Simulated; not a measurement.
A nudged elastic band was laid between two geometries of CH5N + H6Si2 (15 atoms, charge 0, multiplicity 1).

Method: UKS CAM-B3LYP-D4/STO-3G.

```
movable images  : 5
climbing image  : yes
spring          : 5.0 eV/Å²
optimiser       : quadratic models (default)
start path      : through a guess of the saddle point
force threshold : 0.05 eV/Å
iteration limit : 46
end points      : relaxed
```

Image 0:

```xyz
15
Properties=species:S:1:pos:R:3
Si -1.579 -0.212 -1.120
Si -0.135 -1.848 -0.607
H -1.055 0.683 -2.116
H -2.800 -0.754 -1.660
H -1.953 0.562 0.033
H 2.015 0.591 0.006
N 1.005 0.886 0.084
C 0.788 1.208 1.540
H 0.195 -1.868 0.792
H -0.698 -3.140 -0.911
H 1.085 -1.749 -1.362
H 0.992 1.814 -0.417
H 1.506 1.940 1.954
H -0.229 1.610 1.663
H 0.864 0.277 2.121
```

Image 6:

```xyz
15
Properties=species:S:1:pos:R:3
Si -1.606 1.096 -0.655
Si 1.117 -2.481 -0.521
H -1.624 0.920 -2.082
H -2.287 0.015 0.005
H -2.288 2.329 -0.329
H 0.753 -1.086 -0.445
N 0.078 1.072 -0.132
C 0.313 1.290 1.323
H 0.732 -3.160 0.686
H 0.457 -3.108 -1.634
H 2.538 -2.617 -0.693
H 0.674 1.746 -0.663
H 1.385 1.172 1.550
H -0.003 2.285 1.696
H -0.239 0.528 1.896
```

Q: Which bonds break or form, and what moves?

A: Bonds broken: Si1–Si2, H6–N7. Bonds formed: Si1–N7, Si2–H6. CH5N + H6Si2 becomes CH7NSi + H4Si.

Q: Give the energies along the band, and the barrier.

A: It converged. The highest image is number 3 of 0 to 6, 2.45 eV above the first end and 2.54 eV above the last; the last end lies 0.09 eV below the first. Neighbouring images differ by up to 2.3 eV, so the band resolves the path poorly. A vibrational analysis at the climbing image gives one clearly imaginary mode, 798i cm⁻¹: a first-order saddle point. The orbitals stay closed-shell, which can raise the energy where a bond breaks towards radicals; this wasn't checked here. Limits of this set-up: minimal basis.

| image | path coordinate (Å) | energy (eV) | Si1–Si2 (Å) | H6–N7 (Å) | Si1–N7 (Å) |
| --- | --- | --- | --- | --- | --- |
| 0 | 0.00 | 0.00 | 2.24 | 1.05 | 3.05 |
| 1 | 1.56 | 0.05 | 2.24 | 1.05 | 3.05 |
| 2 | 3.13 | 0.73 | 2.28 | 1.05 | 2.61 |
| 3 | 4.69 | 2.45 | 2.65 | 1.15 | 1.94 |
| 4 | 5.89 | 0.16 | 3.43 | 1.90 | 1.77 |
| 5 | 7.10 | -0.08 | 4.14 | 2.32 | 1.76 |
| 6 | 8.30 | -0.09 | 4.50 | 2.28 | 1.76 |

Q: What is the geometry of the highest image?

A: 
```xyz
15
Properties=species:S:1:pos:R:3
Si -1.186 0.242 -0.668
Si 0.407 -1.879 -0.773
H -1.311 0.176 -2.103
H -2.081 -0.634 0.052
H -1.778 1.536 -0.385
H 0.888 -0.190 -0.117
N 0.487 0.870 0.084
C 0.504 1.360 1.516
H 0.211 -2.789 0.335
H -0.369 -2.501 -1.824
H 1.758 -2.200 -1.196
H 0.962 1.597 -0.518
H 1.529 1.621 1.820
H -0.148 2.241 1.620
H 0.127 0.550 2.158
```

The run took 7.7 min on 1 thread of Arm Neoverse V2, on a shared host, peak memory 0.17 GiB.
